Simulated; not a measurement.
The numbers below are computed, except where a source is named.
All-electron atom: the technetium ion Tc2+ in [Ar] 3d10 4s1.5 4p6 4d5 5d0.5 (fractional occupations, a model configuration).

Code: a radial shooting solver on a logarithmic mesh with Libxc functionals. Model: scalar-relativistic Kohn-Sham, PBEsol, spin-unpolarised, spherical densities, finite nucleus; Fermi nuclear charge, rms radius 4.4112 fm.

Energy parts (eV):
total: -116488.662
kinetic: 120270.345
electron-nucleus: -279933.545
Hartree: 46583.581
exchange-correlation: -3409.044

Orbitals (lengths in bohr, moments of r in powers of bohr):
| orbital | occ. | eigenvalue (eV) | <1/r> | <r> |
|---|---|---|---|---|
| 1s | 2 | -20878.19 | 44.69 | 0.03430 |
| 2s | 2 | -2998.028 | 10.08 | 0.1497 |
| 2p | 6 | -2686.194 | 9.791 | 0.1304 |
| 3s | 2 | -540.3351 | 3.478 | 0.4156 |
| 3p | 6 | -437.9614 | 3.311 | 0.4165 |
| 3d | 10 | -272.1192 | 3.082 | 0.3990 |
| 4s | 1.5 | -94.5108 | 1.300 | 1.052 |
| 4p | 6 | -66.2679 | 1.162 | 1.160 |
| 4d | 5 | -26.3695 | 0.8544 | 1.551 |
| 4f | 0 | -5.3720 | 0.1990 | 5.894 |
| 5s | 0 | -20.3893 | 0.4732 | 2.742 |
| 5p | 0 | -14.6796 | 0.3881 | 3.314 |
| 5d | 0.5 | -8.1319 | 0.2550 | 5.010 |

The highest occupied level is 5d at -8.132 eV. The configuration is held as typed, so some empty levels lie below it. The density falls to 0.001 e/bohr^3 at r = 3.77 bohr. Summed over all electrons, <r^2> = 43.12 bohr^2, which gives a Langevin (diamagnetic) susceptibility term of -34.2 x 10^-6 cm^3/mol. The electron density at the nucleus is 1.02e+05 e/bohr^3 (large components only).

Cost: the calculation behind this took 0.1 s (wall time) on one thread (processor not recorded).
